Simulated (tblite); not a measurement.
Species: C₂H₆OSSi.
Cartesian coordinates in Å at the GFN2-xTB level; atoms count from 1:
```
atom  x, y, z in Å
C1    -2.012    0.357    0.531
C2    -0.584    0.175    0.140
O3    -0.077    0.605   -0.878
S4     0.424   -0.720    1.230
Si5    2.095   -0.403   -0.168
H6    -2.063    0.872    1.488
H7    -2.540    0.930   -0.228
H8    -2.480   -0.618    0.655
H9     3.149   -1.109    0.559
H10    2.346    1.025   -0.184
H11    1.746   -1.111   -1.385
```

Calculated harmonic vibrations of the isolated species, GFN2-xTB (tblite), most abundant isotopes, no scaling. This tight-binding method is rough: wavenumbers can miss measured ones by several per cent, in bad cases by 10 to 20. Modes of hydrogen on silicon can be 10 to 20 % off. One conformer, not necessarily the lowest.

Harmonic wavenumbers (cm⁻¹): 43.1, 106.7, 122.1, 324.1, 324.6, 428.2, 493.2, 513.5, 576.4, 602.1, 688.1, 715.1, 805.9, 823.2, 982.2, 992.2, 1132.9, 1369.9, 1439.4, 1442.2, 1669.5, 2281.4, 2367.1, 2389.6, 3021.5, 3030.5, 3043.9.

A = 6208, B = 2313, C = 1740 MHz; mass 105.991 u (most abundant isotopes); point group Cs, symmetry number 1.

Q: Zero-point energy?

A: ½Σν̃ = 15864 cm⁻¹ = 189.78 kJ/mol.

Q: Give the ideal-gas entropy at 298.15 K and 1 bar in the rigid-rotor, harmonic-oscillator model (classical rotation).

A: Translation 167.02, rotation 112.78, vibration 77.38: S = 357.2 J/(mol K).

Q: And Cp and H(298.15 K) − H(0)?

A: Cp = 114.46 J/(mol K), of which vibrations give 81.20 (their classical limit is 27 R = 224.5); H(298.15 K) − H(0) = 21.99 kJ/mol without the zero-point energy, 12.08 from vibrations.

Q: What must be added to the electronic energy to get the Gibbs energy at 298.15 K and 1 bar?

A: ZPE + [H(298.15 K) − H(0)] − T·S = 189.78 + 21.99 − 106.49 = 105.28 kJ/mol.

Q: How do the functions run with temperature in this model?

A: 
```
T (K)  S (J/(mol K))  Cp (J/(mol K))  H − H(0) (kJ/mol)  G − H(0) (kJ/mol)  ln q(vib)
  100          267.2            59.7               4.68             -22.04       1.23
  200          317.0            87.9              12.02             -51.37       2.84
  300          357.9           114.9              22.21             -85.16       4.47
  500          426.4           153.7              49.37            -163.84       7.69
  800          507.1           189.2             101.28            -304.40      12.16
 1000          551.1           204.8             140.76            -410.32      14.86
```

q(vib) and H(0) count from the zero-point level.

Hindered rotation and anharmonicity are outside this model. Other conformers, if any are populated, would add a mixing term that is left out.

On Intel Xeon 6975P-C, one thread, shared host with 192 logical CPUs at a one-minute load of 20, this took 0.19 s. The figure is for the frequency step alone.
